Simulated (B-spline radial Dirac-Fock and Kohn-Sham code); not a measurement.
Method: Dirac-Fock orbitals of the configuration average with a finite nucleus. Computed with a B-spline atomic structure program.

**Question.** This computed X-ray form factor belongs to an atom or ion in its tabulated ground configuration. Which?

| sin θ/λ (Å⁻¹) | f₀ |
| --- | --- |
| 0.1 | 5.999 |
| 0.15 | 5.997 |
| 0.2 | 5.995 |
| 0.5 | 5.968 |
| 1.1 | 5.848 |
| 3 | 5.001 |
| 3.5 | 4.705 |
| 5 | 3.791 |
| 6 | 3.234 |

**Answer.** At⁷⁹⁺, with 6 electrons in [He] 2s2 2p2. f₀ tends to the number of electrons as s goes to zero, which the first rows give only roughly, and the rate of fall reflects the nuclear charge, 85.

**Question.** This computed X-ray form factor belongs to an atom or ion in its tabulated ground configuration. Which?

```csv
sin θ/λ (Å⁻¹),f₀
0.11,6.996
0.13,6.995
0.18,6.990
0.22,6.985
0.81,6.804
1.32,6.498
1.55,6.322
1.83,6.081
2.54,5.383
```

**Answer.** Tb⁵⁸⁺, with 7 electrons in [He] 2s2 2p3. f₀ tends to the number of electrons as s goes to zero, which the first rows give only roughly, and the rate of fall reflects the nuclear charge, 65.

**Question.** This computed X-ray form factor belongs to an atom or ion in its tabulated ground configuration. Which?

```
sin θ/λ (Å⁻¹)      f₀
          0.2  18.594
          0.3  18.105
          0.5  16.672
          0.9  12.919
            1  11.986
          1.6   7.818
            2   6.407
            4   3.071
            6   1.533
```

**Answer.** Rh²⁶⁺, with 19 electrons in [Ar] 3d1. f₀ tends to the number of electrons as s goes to zero, which the first rows give only roughly, and the rate of fall reflects the nuclear charge, 45.

**Question.** This computed X-ray form factor belongs to an atom or ion in its tabulated ground configuration. Which?

| sin θ/λ (Å⁻¹) | f₀ |
| --- | --- |
| 0.08 | 20.992 |
| 0.16 | 20.967 |
| 0.19 | 20.953 |
| 0.27 | 20.905 |
| 0.31 | 20.875 |
| 0.71 | 20.359 |
| 0.84 | 20.111 |
| 1.9 | 17.004 |
| 2.24 | 15.770 |

**Answer.** Hs⁸⁷⁺, with 21 electrons in [Ar] 3d3. f₀ tends to the number of electrons as s goes to zero, which the first rows give only roughly, and the rate of fall reflects the nuclear charge, 108.
